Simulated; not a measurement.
The numbers below are computed, except where a source is named.
Problem. The mean radii <r> (bohr) of the occupied orbitals of an atom or ion are listed with their occupations. Code: a radial shooting solver on a logarithmic mesh with Libxc functionals. Model: Dirac Kohn-Sham, PBE, spin-unpolarised, spherical densities, finite nucleus; Fermi nuclear charge, rms radius of each element as measured or else 0.836 A^(1/3) + 0.57 fm.

| orbital | occ. | <r> |
|---|---|---|
| 1s1/2 | 2 | 0.01302 |
| 2s1/2 | 2 | 0.05378 |
| 2p1/2 | 2 | 0.04332 |
| 2p3/2 | 4 | 0.05396 |
| 3s1/2 | 2 | 0.1397 |
| 3p1/2 | 2 | 0.1309 |
| 3p3/2 | 4 | 0.1497 |
| 3d3/2 | 4 | 0.1288 |
| 3d5/2 | 6 | 0.1342 |
| 4s1/2 | 2 | 0.2938 |
| 4p1/2 | 2 | 0.2900 |
| 4p3/2 | 4 | 0.3218 |
| 4d3/2 | 4 | 0.3122 |
| 4d5/2 | 6 | 0.3210 |
| 4f5/2 | 6 | 0.2958 |
| 4f7/2 | 1 | 0.2997 |

Name the element and its charge. Open shells, if any, fill j = l - 1/2 first.

Solution. Z = 95, americium, charge +42: Am42+ in [Kr] 4d10 4f7. The 1s radius gives Z: for a bare nucleus <r> = (2 gamma + 1)/(2Z) with gamma = sqrt(1 - (Z/c)^2), 0.01285 bohr for Z = 95, and screening makes it slightly larger (0.01302 here). The occupations add up to 53, and the charge is Z minus that.

Time and hardware: the run behind this took 0.1 s of wall time on one thread (processor not recorded).
